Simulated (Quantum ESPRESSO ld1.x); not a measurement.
ld1.x (Quantum ESPRESSO 7.5) input

```
 &input
    zed=101.0,
    iswitch=1,
    rel=2,
    dft='RXC-VWN',
    config='[Ne] 3s2 3p3',
    rel_dist='energy',
    lsmall=.true.,
    prefix='ld1',
    max_out_wfc=37,
    file_charge='ld1.rho',
 /
```

Command: `OMP_NUM_THREADS=1 ld1.x < ld1.in > ld1.out`

It prints (banner and zero overlaps left out):

```
     Program LD1 v.7.5 starts

     --------------------------- All-electron run ----------------------------

     dirac relativistic calculation

     atomic number is101.00
     dft =RXC-VWN   lsd =0 sic =0 latt =0  beta=0.20 tr2=1.0E-14
     Exchange-correlation= RXC-VWN
                           (   3   2   0   0   0   0   0)
     mesh =2153 r(mesh) =  99.57185 a.u. xmin = -8.00 dx = 0.00800
     1 Ry =  13.60569312 eV, c = 137.03599908

     n l j   nl                  e(Ry)          e(Ha)          e(eV)
     Spin orbit split results
     1 0 0.5 1S 1( 2.00)    -11295.2565     -5647.6282   -153679.7934
     2 0 0.5 2S 1( 2.00)     -2679.1084     -1339.5542    -36451.1270
     2 1 0.5 2P 1( 2.00)     -2617.4772     -1308.7386    -35612.5916
     2 1 1.5 2P 1( 4.00)     -2162.9465     -1081.4732    -29428.3860
     3 0 0.5 3S 1( 2.00)     -1071.7730      -535.8865    -14582.2150
     3 1 0.5 3P 1( 2.00)     -1049.7446      -524.8723    -14282.5031
     3 1 1.5 3P 1( 1.00)      -924.9034      -462.4517    -12583.9525
     Averaged results
     1 0     1S 1( 2.00)    -11295.2565     -5647.6282   -153679.7934
     2 0     2S 1( 2.00)     -2679.1084     -1339.5542    -36451.1270
     2 1     2P 1( 6.00)     -2314.4567     -1157.2284    -31489.7879
     3 0     3S 1( 2.00)     -1071.7730      -535.8865    -14582.2150
     3 1     3P 1( 3.00)      -966.5172      -483.2586    -13150.1360

     final scf error:  1.1E-16 reached in  17 iterations

     Etot =  -50682.132230 Ry,  -25341.066115 Ha, -689565.537940 eV

     Ekin =   71079.060837 Ry,   35539.530419 Ha,  967079.889226 eV
     Encl = -125173.176850 Ry,  -62586.588425 Ha,-1703067.831455 eV
     Eh   =    3723.222445 Ry,    1861.611222 Ha,   50657.022010 eV
     Exc  =    -311.238662 Ry,    -155.619331 Ha,   -4234.617720 eV

     normalization and overlap integrals

     s(1S/1S) =  1.000000  <r> =   0.0118  <r2> =    0.0002  r(max) =   0.0068
     s(2S/2S) =  1.000000  <r> =   0.0484  <r2> =    0.0028  r(max) =   0.0415
     s(2P/2P) =  1.000000  <r> =   0.0386  <r2> =    0.0019  r(max) =   0.0296
     s(2P/2P) =  1.000000  <r> =   0.0498  <r2> =    0.0030  r(max) =   0.0389
     s(3S/3S) =  1.000000  <r> =   0.1201  <r2> =    0.0166  r(max) =   0.1145
     s(3P/3P) =  1.000000  <r> =   0.1113  <r2> =    0.0146  r(max) =   0.1049
     s(3P/3P) =  1.000000  <r> =   0.1282  <r2> =    0.0191  r(max) =   0.1221

     ------------------------ End of All-electron run ------------------------
```

Run on one thread of a shared host, so times are rough (Intel(R) Xeon(R) Processor @ 2.60GHz): 0.56 s of CPU time, 0.59 s wall, 17 iterations on 2153 mesh points.
